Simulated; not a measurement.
Saddle point of CH₁₁BN₂, closed shell (CH₅B ([BH2][CH3]) + NH₃ + NH₃ → BNH₄ ([BH2][NH2]) + CH₄ + NH₃; bonds formed: C2–H7, H5–N8; dative contacts that become bonds: B1–N6; bonds broken: B1–C2, H5–N6, H7–N8), PBE0-D4/def2-TZVP structure:

```
15
angstrom
B -0.9859 0.2660 -0.4556
C 0.1211 -1.1359 -0.9360
H -1.6711 0.2084 -1.4536
H -1.6057 -0.0450 0.5445
H 0.7833 0.7955 1.1647
N -0.2077 1.5614 -0.2336
H 0.3312 -0.6412 0.3294
N 0.8978 -0.1818 1.4996
H -0.6783 -1.8191 -1.2159
H 0.5674 -0.6957 -1.8281
H 0.9093 -1.7824 -0.5166
H 0.1403 1.9719 -1.0911
H -0.8052 2.2596 0.1914
H 1.8656 -0.4147 1.6762
H 0.3381 -0.3472 2.3246
```

Energies are electronic, without zero-point energy. Barriers and step energies count from the start structure reached by relaxing down the imaginary mode; all methods use the PBE0-D4 structures, on which another method's saddle can fall below an end. Computed with an electronic-structure code (basis: def2-TZVPP, with def2-QZVPP for the basis limit); correlated methods freeze the cores. B3LYP uses VWN-RPA correlation. Extrapolation: Hartree–Fock as exp(−7.88 √X), correlation as X^−2.97.

```tsv
method	barrier (kcal/mol)	step energy (kcal/mol)
SPW92	34.54	4.59
PBE-D4	40.85	-3.91
BLYP-D4	44.09	-9.46
r2SCAN-D4	43.44	-4.75
B97M-V	48.41	-6.25
PBE0-D4	44.59	-3.24
B3LYP-D4	?	-8.56
r2SCAN0-D4	46.06	-4.07
BHLYP-D4	51.62	-8.46
CAM-B3LYP-D4	47.98	-7.51
wB97X-V	48.23	-5.66
wB97M-V	47.29	-5.84
B2PLYP	48.29	-8.80
PBE-QIDH	47.25	-3.36
RPA on PBE	48.99	-7.15
HF	?	-16.25
MP2	?	-4.93
CCSD	51.34	-6.86
CCSD(T)	48.97	-5.85
```

Problem. Fill in the withheld barriers. (To be estimated.)

Solution. Computed: HF 62.04; B3LYP-D4 46.96; MP2 47.12 kcal/mol. Each is the energy of the saddle less that of the start structure, by the same method.

For comparison, the barrier by CCSD(T) at an estimated basis limit (MP2 extrapolated from triple and quadruple zeta, plus CCSD(T) − MP2 in triple zeta) is 48.47 kcal/mol.

The T1 diagnostic stays at or below 0.011. The end structure is not quite a true minimum (one mode of 36i cm⁻¹).

The step is the kind of exchange with an N–H group that builds nitride films in atomic layer and chemical vapour deposition.

Labels in which every atom is bracketed show which atoms are joined, not bond orders.

For scale, one of the runs: CCSD(T)/def2-TZVPP, 278 basis functions, launched by `dft run in.yaml --threads 8 --pin off --events-out ev --progress --plain --max-ram 19148MiB`. Time: 60 s of wall clock on 8 CPU threads of an Intel Xeon Platinum 8488C; the host was shared. Peak host memory: 8.2 GiB.
